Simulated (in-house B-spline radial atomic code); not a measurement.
Checks on a self-consistent run for the neptunium ion Np³⁺, [Rn] (5f5/2)2 (5f7/2)1 (6d3/2)1. Computed with a radial B-spline atomic code at the basis-set limit: Dirac-Hartree-Fock, average of the jj configuration, Fermi nucleus of rms radius 5.74355 fm.

```csv
orbital,q,ε (Eh),<1/r>,<r²>,small-component weight
1s1/2,2,-4394.09110,124.821,0.000254096,0.13054
2s1/2,2,-831.93634,31.6428,0.00373415,0.03085
2p1/2,2,-801.56850,31.5645,0.0025728,0.030973
2p3/2,4,-652.97345,23.0634,0.00373348,0.026089
3s1/2,2,-214.71886,11.5128,0.0241215,0.010625
3p1/2,2,-200.93647,11.4092,0.0216889,0.010571
3p3/2,4,-166.24916,9.1698,0.0277625,0.0091527
3d3/2,4,-144.58615,9.05242,0.020867,0.009007
3d5/2,6,-137.63482,8.60445,0.0224808,0.0086508
4s1/2,2,-57.56990,4.92308,0.111591,0.0038465
4p1/2,2,-51.29626,4.81226,0.111311,0.0037471
4p3/2,4,-42.08721,4.06773,0.137547,0.0032393
4d3/2,4,-32.07228,3.88222,0.136777,0.0030174
4d5/2,6,-30.36793,3.7254,0.145183,0.0028855
4f5/2,6,-17.16862,3.45033,0.138404,0.002523
4f7/2,8,-16.71473,3.39085,0.142575,0.0024677
5s1/2,2,-14.22526,2.16586,0.482236,0.0012113
5p1/2,2,-11.69017,2.05625,0.523471,0.0011209
5p3/2,4,-9.46893,1.78863,0.642891,0.00095117
5d3/2,4,-5.63945,1.56712,0.812883,0.00075865
5d5/2,6,-5.24702,1.51012,0.862717,0.00071853
5f5/2,2,-1.39105,1.02849,1.92699,0.00035782
5f7/2,1,-1.33089,1.00961,1.99305,0.00034638
6s1/2,2,-3.17506,0.920319,2.32209,0.00029871
6p1/2,2,-2.35599,0.831576,2.8078,0.00025038
6p3/2,4,-1.90855,0.72285,3.53945,0.00019809
6d3/2,1,-1.03872,0.526278,6.55739,0.00010754
```

Electron-electron repulsion V_ee = 10177.0387 hartree.

(1) What total energy follows from the eigenvalues?

(2) Does the Dirac virial theorem hold?

(3) What diamagnetic shielding (Lamb formula) and susceptibility (Langevin formula) do the radii give?

## Answers

(1) The eigenvalues count the repulsion twice, so E = Σqε - V_ee = -18668.448 - 10177.039 = -28845.487 hartree; the run printed -28845.487.

(2) For a point nucleus E = -2c²Σq·w, with w the small-component weight. Here Σq·w = 0.76729 and c = 137.0360, so the ratio E/(-2c²Σq·w) is 1.000969; the finite nucleus accounts for the departure from 1.

(3) σ = (α²/3)Σq<1/r> = 801.037/(3·137.036²) = 14219 ppm, and χ = -0.79199×10⁻⁶·Σq<r²> = -43.3×10⁻⁶ cm³/mol with Σq<r²> = 54.667 bohr². Both are non-relativistic formulas without the paramagnetism of open shells; for so heavy an element the full relativistic shielding is larger by tens of per cent and can be twice as large.

Cost: the calculation behind this took 1.9 s of wall time on one thread (processor not recorded).
